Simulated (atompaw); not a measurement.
# Building the PAW (atompaw) potential for lutetium (PBE, scalar-relativistic).

atompaw 4.2.0.5 input, output lines left out:

```
Lu 71
GGA-PBE scalarrelativistic loggrid 2001 logderivrange -7 5 301
6 6 5 4 0 0
6 0 1
6 1 0
5 2 1
0 0 0
c
c
c
c
v
v
c
c
c
v
v
c
c
v
v
3
3.00 2.55 1.95 1.85
n
n
y
0.6
n
y
3.1
n
custom polynom gramschmidtortho sinc
bessel
1.75
1.90
1.85
2.60
3.00
3.00
0.80
0.80
```

All-electron outer shells of the reference configuration (PBE, scalar-relativistic, ld1.x):

```
shell  level (eV)  outermost node (bohr)  outermost maximum (bohr)
   4p     -364.89                   0.25                      0.47
   4d     -198.62                   0.23                      0.48
   5s      -67.77                   0.57                      1.04
   5p      -38.38                   0.61                      1.19
   4f      -16.33                      –                      0.47
   6s      -10.21                   1.41                      2.93
   5d       -7.87                   0.68                      1.80
   6p       -6.02                   1.71                      3.81
```

(1) Does the generator finish with these settings?

## Answers

(1) No. atompaw 4.2.0.5 stopped with "atompaw: The overlap operator has at least one negative eigenvalue!": the overlap operator built from these waves and projectors is not positive definite.

The atompaw run behind this lasted 10 s of wall time on one thread (processor not recorded).
